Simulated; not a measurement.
A set of 12 reactions (redistribution), with CCSD(T)/CBS values in kJ/mol:

| reaction | ΔE |
| --- | --- |
| `CC(=O)O[SiH2]Cl` + `C[SiH2][SiH](O)F` → `O[SiH](F)[SiH2]Cl` + `C[SiH2]OC(C)=O` | 2.5 |
| `C[Se][Hf]([Cl])([Cl])[Cl]` + `CO[AsH2]` → `C[Se][AsH2]` + `C[O][Hf]([Cl])([Cl])[Cl]` | -114.9 |
| `[NH2][SnH]([OH])[SiH2]F` + `O=C[SiH](O)Cl` → `[NH2][SnH]([OH])[CH]=O` + `O[SiH](Cl)[SiH2]F` | 41.4 |
| `[CH3][Al]([Cl])[Cl]` + `FB(Cl)[SeH]` → `[Cl][AlH][Cl]` + `C[Se]B(F)Cl` | 49.1 |
| `B[SiH](C)CF` + `F[CH]([SiH3])[ZnH]` → `B[CH]([SiH3])[ZnH]` + `C[SiH](F)CF` | -361.2 |
| `CN([SiH3])[AsH2]` + `C[SiH2][SiH2][SiH2]F` → `C[SiH2][SiH2][AsH2]` + `CN([SiH3])[SiH2]F` | -147.2 |
| `OCBBr` + `C#C[Si](F)(F)F` → `C#CBCO` + `F[Si](F)(F)Br` | -7.0 |
| `OCBBr` + `[CH3][Ga]([Br])[Br]` → `CBCO` + `[Br][Ga]([Br])[Br]` | -21.3 |
| `C[SiH]1[O][AlH]1` + `C=[C](O)[AlH2]` → `C[SiH]1[O][Al]1[OH]` + `C=[CH][AlH2]` | -201.6 |
| `CO[SiH](C)[SeH]` + `BO[Si](O)(O)O` → `CO[SiH](C)O[Si](O)(O)O` + `B[SeH]` | -23.0 |
| `[CH3][Al]([SiH3])[Br]` + `[OH][Ga]([OH])[O][SiH3]` → `[CH3][Al]([SiH3])[O][SiH3]` + `[OH][Ga]([OH])[Br]` | -45.7 |
| `[CH3][Al]([SiH3])[Br]` + `O[Si](Cl)(Br)Br` → `[CH3][Al]([Br])[Br]` + `O[Si]([SiH3])(Cl)Br` | -75.6 |

Program: an electronic-structure code. Geometries: PBE0-D4/def2-TZVP. ΔE: electronic, gas phase. CCSD(T)/CBS is the MP2 limit (def2-TZVPP, def2-QZVPP) plus CCSD(T) − MP2 in def2-TZVPP, frozen cores. This one scheme is used for every species. Functionals use def2-TZVPP. def2 core potentials past Kr. For As, Br, Ga, Hf, Se, Sn outer-core shells are correlated without core-valence functions, which leaves a few kJ/mol of doubt a bond. Scalar relativity is left out up to krypton. Each species was taken in one conformer, which may not be the lowest.

Problem. Give the mean, mean absolute and largest difference (level minus CCSD(T)/CBS, kJ/mol) for: r2SCAN-D4, PBE0-D4, B2PLYP, PBE, r2SCAN, PBE0, HF/def2-TZVPP, CCSD/def2-TZVPP, CCSD(T)/def2-TZVPP, HF/def2-QZVPP, MP2/def2-QZVPP, SCS-MP2/def2-QZVPP, HF/CBS(def2), CCSD/CBS(def2). (Estimate.)

Solution. Computed: 
| level | mean | mean absolute | largest |
| --- | --- | --- | --- |
| r2SCAN-D4 | -0.2 | 4.5 | 10.8 |
| PBE0-D4 | 2.2 | 6.5 | 17.5 |
| B2PLYP | -1.1 | 3.2 | -7.6 |
| PBE | 5.1 | 9.5 | 32.1 |
| r2SCAN | -0.1 | 4.6 | 10.6 |
| PBE0 | 2.1 | 7.0 | 17.6 |
| HF/def2-TZVPP | -5.9 | 7.6 | -28.3 |
| CCSD/def2-TZVPP | -0.9 | 2.4 | -6.9 |
| CCSD(T)/def2-TZVPP | 0.2 | 2.0 | 4.0 |
| HF/def2-QZVPP | -6.3 | 7.6 | -28.4 |
| MP2/def2-QZVPP | -2.1 | 4.3 | -22.1 |
| SCS-MP2/def2-QZVPP | -1.8 | 2.5 | -9.8 |
| HF/CBS(def2) | -6.3 | 7.6 | -28.4 |
| CCSD/CBS(def2) | -1.1 | 1.7 | -5.6 |

The largest T1 diagnostic in the set is 0.015, for `[NH2][SnH]([OH])[CH]=O` (customary mark 0.02).

CCSD(T)/CBS is a level of theory with its own doubt, and the functionals carry their triple-zeta basis error, so these figures describe this set and don't rank the functionals.

Wall times of runs on species here (4 to 19 atoms): PBE0-D4/def2-TZVPP single point (46 runs), 0.9 to 67 s each on 2 to 6 threads, plus one NVIDIA H100 GPU for 4 of the runs; r2SCAN-D4/def2-TZVPP single point (46 runs), 1.1 to 60 s each on 2 to 6 threads, plus one NVIDIA H100 GPU for 4 of the runs; CCSD(T)/def2-QZVPP single point (3 runs), 12 s to 3.2 min each on 2 to 4 threads, plus one NVIDIA H100 GPU for one of the runs; PBE0-D4/def2-TZVP relaxation (46 runs), 3.3 s to 4.8 min each on 2 to 6 threads, plus one NVIDIA H100 GPU for 8 of the runs; CCSD(T)/def2-TZVPP single point (44 runs), 2.4 s to 8.2 min each on 2 to 6 threads, plus one NVIDIA H100 GPU for 9 of the runs; PBE0-D4/def2-TZVP vibrational analysis (31 runs), 11 s to 4.7 min each on 2 to 4 threads. They ran on various AMD EPYC, Arm Neoverse and Intel Xeon processors (where recorded). Some hosts and some GPUs were shared, and the program was a development build.
